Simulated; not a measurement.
`[CH3][W]([CH3])(=[O])=[O]` + H–F → `[CH3][W](=[O])(=[O])[F]` + CH₄ at 500 K and 1 bar (ligand exchange at a W–C bond).

Computed with an electronic-structure code on PBE0-D4/def2-TZVP structures; ΔE is electronic, products minus reactants. CCSD(T)/CBS adds triple-zeta CCSD(T) − MP2 to the extrapolated MP2 energy (def2 sets, frozen cores). This one scheme is used for every species. Elements past krypton have def2 core potentials. For W outer-core shells are correlated without core-valence functions, which leaves a few kJ/mol of doubt a bond.

| species | CCSD(T)/CBS energy (Eh) | H − E (kJ/mol) | S (J/(mol·K)) |
| --- | --- | --- | --- |
| `[CH3][W]([CH3])(=[O])=[O]` | -297.12079 | 252.8 | 439.1 |
| H–F | -100.39570 | 39.4 | 188.7 |
| `[CH3][W](=[O])(=[O])[F]` | -357.10971 | 158.7 | 404.8 |
| CH₄ | -40.46206 | 135.6 | 206.8 |

H − E and S are ideal-gas, rigid-rotor, harmonic terms from PBE0-D4/def2-TZVP. 1 Eh = 2625.50 kJ/mol, R = 8.31446 J/(mol·K).

Q: By hand: ΔE, ΔH, ΔS and ΔG.

A: ΔE = (-357.10971) + (-40.46206) − (-297.12079) − (-100.39570) = -0.05528 Eh = -145.1 kJ/mol. Δ(H − E) = 158.7 + 135.6 − 252.8 − 39.4 = 2.1, so ΔH = -143.0 kJ/mol. ΔS = 404.8 + 206.8 − 439.1 − 188.7 = -16.2 J/(mol·K). ΔG = -143.0 − 500 × (-16.2)/1000 = -134.9 kJ/mol.

Q: By hand: the equilibrium constant, and the temperature at which ΔG would vanish if ΔH and ΔS stayed fixed.

A: log₁₀ K = −ΔG/(RT ln 10) = 14.1. ΔG = 0 at ΔH/ΔS = 8827 K, far beyond where these terms or the molecules hold.

ΔH outweighs TΔS. A doubt of 5 kJ/mol in ΔE shifts log₁₀ K by 0.5 here. These are equilibria of isolated gas molecules and say nothing of rates. Largest T1 diagnostic: 0.023 (customary marks: 0.02 for closed shells, 0.045 for open ones).

Wall times of runs on species here (2 to 11 atoms): PBE0-D4/def2-TZVP relaxation (4 runs), 0.76 to 48 s each; PBE0-D4/def2-TZVP vibrational analysis (4 runs), 1.2 s to 2.8 min each. They ran on 2 to 4 threads of Arm Neoverse V1 or Intel Xeon Platinum 8488C (where recorded). Some hosts were shared with other jobs. The program was a development build.
